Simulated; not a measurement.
Question: The table gives one normalised radial function P(r) = r R(r) (large component) of Cm27+ in [Xe] 4f14 5d1 (r in bohr). Calculated with a radial shooting solver on a logarithmic mesh with Libxc functionals: Dirac Kohn-Sham, LB94 model potential, spin-unpolarised, spherical densities, finite nucleus; open shells fill j = l - 1/2 first; Fermi nuclear charge, rms radius 5.8153 fm.

r,P
0.001151,0.0002
0.001319,0.0002
0.001499,0.0003
0.001717,0.0004
0.001967,0.0005
0.002236,0.0007
0.002562,0.0009
0.002911,0.0012
0.003336,0.0016
0.003791,0.0022
0.004343,0.0030
0.004936,0.0040
0.005656,0.0055
0.006479,0.0075
0.007364,0.0101
0.008437,0.0139
0.009589,0.0187
0.01099,0.0255
0.01249,0.0342
0.01431,0.0465
0.01626,0.0617
0.01863,0.0828
0.02134,0.1102
0.02426,0.1429
0.02779,0.1860
0.03158,0.2352
0.03618,0.2966
0.04113,0.3620
0.04712,0.4365
0.05355,0.5065
0.06135,0.5722
0.07029,0.6172
0.07989,0.6276
0.09153,0.5898
0.104,0.4961
0.1192,0.3277
0.1355,0.1076
0.1552,-0.1728
0.1764,-0.4476
0.2021,-0.7005
0.2315,-0.8545
0.2631,-0.8613
0.3015,-0.6926
0.3426,-0.3725
0.3925,0.0942
0.4461,0.5780
0.5111,1.0393
0.5809,1.3384
0.6656,1.4547
0.7625,1.3577
0.8667,1.1172
0.9929,0.7885
1.128,0.4928
1.293,0.2534
1.469,0.1140
1.684,0.0397
1.913,0.0118
2.192,0.0025

Which n and l does it have? It may be an empty orbital.

Answer: n = 5, l = 2: the number of nodes gives n - l - 1 = 2, the rise at small r points to l (for j = l - 1/2 the large component starts outside the nucleus as r^gamma with gamma = sqrt(l^2 - (Z/c)^2) = 1.87 and the r^(l+1) term takes over further out; the orbital of l - 1 with the same j starts with the same power, but with a larger coefficient, and does not steepen), and the extent must fit the shell. The curve is that of 5d3/2; the two j differ most near the nucleus, where j = l - 1/2 has the larger amplitude, and in heavy atoms j = l - 1/2 is also the more compact. 5d3/2: eigenvalue -760.99 eV, 2 radial nodes at r = 0.143, 0.383 bohr, <r> = 0.685 bohr, 90 % of the charge inside 0.970 bohr.

Time and hardware: the calculation behind this needed 0.2 s (wall time) on one thread (processor not recorded).
